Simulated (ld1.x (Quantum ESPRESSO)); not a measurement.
# Building the RRKJ potential for Eu (Z = 63) (LDA (PZ), scalar-relativistic).

Eu (Z = 63), norm-conserving RRKJ (Kleinman–Bylander form), made with ld1.x (Quantum ESPRESSO) 7.5 (LDA (PZ), scalar-relativistic). Core [Kr] 4d10 4f6, reference 5s2 5p6 5d1 6s1 6p1. Waves: 5s (bound): rc 2.20 bohr; 5p (bound): rc 2.70 bohr; 5d (bound): rc 2.35 bohr. Local part: all-electron potential smoothed inside 2.55 bohr (lloc = -1). Core correction: none.

Occupied shells without a wave of their own: 6p, 6s. They enter only through the test configuration that unscreens the potential.

All-electron outer shells of the reference configuration (LDA (PZ), scalar-relativistic, ld1.x):

| shell | level (eV) | outermost node (bohr) | outermost maximum (bohr) |
| --- | --- | --- | --- |
| 4d | -142.73 | 0.27 | 0.57 |
| 5s | -49.63 | 0.67 | 1.21 |
| 5p | -28.00 | 0.72 | 1.38 |
| 4f | -9.85 | – | 0.58 |
| 6s | -4.96 | 1.63 | 3.34 |
| 5d | -3.82 | 0.81 | 1.98 |
| 6p | -1.98 | 1.95 | 4.51 |

Task: Is a potential produced?

Result: No. ld1.x (Quantum ESPRESSO) 7.5 stopped with "run_pseudo: Errors in PS-KS equation": the pseudo-atom solver did not find the valence states with the expected number of nodes, which is the usual sign of a ghost state. Before that it printed "Warning: n=2, l=0 expected 1 nodes, found 2".

Run time: the run behind this lasted 0.39 s of wall time on one thread (processor not recorded).
